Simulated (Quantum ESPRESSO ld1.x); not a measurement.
Species: Md2+. Configuration: [Rn] 5f13 (the NIST ground configuration).

All-electron calculation, Dirac Kohn-Sham, relativistic LDA (MacDonald-Vosko exchange, VWN5 correlation), spin-unpolarised, spherical densities, point nucleus; open shells fill j = l - 1/2 first. Program: ld1.x of Quantum ESPRESSO 7.5.

Energy parts (Ry):
part                      energy
total                  -71484.98
kinetic                 92934.83
electron-nucleus      -189725.97
Hartree                 26219.08
exchange-correlation     -912.92

Orbitals (lengths in bohr, moments of r in powers of bohr; r(max) is where P^2 peaks; r(90%) holds 90 % of the orbital's charge):
orbital  occ.  eigenvalue (Ry)  r(90%)    r(max)
1s1/2       2      -10659.2479  0.0222  0.006788
2s1/2       2       -2067.2070  0.0779   0.04196
2p1/2       2       -1997.8266  0.0669   0.02909
2p3/2       4       -1552.2903  0.0822   0.03924
3s1/2       2        -537.8291   0.189    0.1191
3p1/2       2        -506.6592   0.181    0.1097
3p3/2       4        -401.3193   0.210    0.1296
3d3/2       4        -354.5728   0.186   0.09874
3d5/2       6        -334.3895   0.194    0.1039
4s1/2       2        -144.7611   0.394    0.2639
4p1/2       2        -130.3968   0.395    0.2591
4p3/2       4        -101.6266   0.449    0.2968
4d3/2       4         -79.5708   0.450    0.2829
4d5/2       6         -74.4713   0.465    0.2932
4f5/2       6         -45.2441   0.456    0.2437
4f7/2       8         -43.8122   0.463    0.2481
5s1/2       2         -34.1669   0.786    0.5350
5p1/2       2         -28.2148   0.815    0.5456
5p3/2       4         -20.6473   0.932    0.6203
5d3/2       4         -12.0963    1.04    0.6544
5d5/2       6         -10.9781    1.08    0.6778
6s1/2       2          -5.6178    1.76     1.122
6p1/2       2          -3.8560    1.99     1.216
6p3/2       4          -2.7161    2.42     1.442
5f5/2       6          -1.5936    1.71    0.7977
5f7/2       7          -1.4351    1.79    0.8153

The highest occupied level is 5f7/2 at -19.526 eV. Summed over all electrons, <r^2> = 52.13 bohr^2, which gives a Langevin (diamagnetic) susceptibility term of -41.3 x 10^-6 cm^3/mol. For comparison, the ionisation energy in NIST's Atomic Spectra Database is 24.3 eV (semi-empirical). In exact Kohn-Sham theory the highest level is minus the ionisation energy, but local and semilocal functionals leave it too shallow, through self-interaction and a potential that decays too fast; potentials with the right tail come closer. The density falls to 0.001 e/bohr^3 at r = 3.49 bohr.

Run on one thread of a shared host, so times are rough (Intel(R) Xeon(R) Processor @ 2.60GHz): 0.89 s of CPU time, 0.91 s wall, 33 iterations on 2153 mesh points.

Beside tabulated values, note that spin-unpolarised runs miss the spin-polarisation part of the exchange energy of open shells.
